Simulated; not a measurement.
The numbers below are computed, except where a source is named.
Species: Lv. Configuration: [Rn] 5f14 6d10 7s2 7p4 (a chosen configuration; the ground configuration is not known). Level of theory: Dirac Kohn-Sham, PW91, spin-unpolarised, spherical densities, finite nucleus; open shells are shared between the two j in proportion to 2j + 1; Fermi nuclear charge, rms radius 6.12 fm (estimated from 0.836 A^(1/3) + 0.57 fm) (a radial shooting solver on a logarithmic mesh with Libxc functionals).

Radial electron density D(r) = 4 pi r^2 rho(r):

r (bohr)   D(r) (e/bohr)
0.0007001          67.13
0.0009719          91.72
0.001338           120.6
0.001843           152.9
0.002559           185.6
0.003524           210.8
0.004853           221.7
0.006736           213.4
0.009277           192.8
0.01278            180.5
0.01774            197.9
0.02442            230.3
0.03363            230.5
0.04669            200.1
0.0643             216.4
0.08855            241.6
0.1229             186.5
0.1693             181.2
0.2331             175.7
0.3236             93.69
0.4457             82.98
0.6137             64.31
0.8452             34.92
1.173              20.13
1.616              10.41
2.225              4.494
3.089              1.708
4.254             0.5723
5.858             0.1258
8.132            0.01423
11.2           0.0005076

D(r) has 5 maxima, at r = 0.00497, 0.0287, 0.0844, 0.199, 0.456 bohr, and minima at 0.0128, 0.0506, 0.145, 0.389 bohr, inside which lie 2.33, 10.43, 30.32, 63.83 electrons.

Timing: the run behind this took 0.29 s on one thread (processor not recorded).
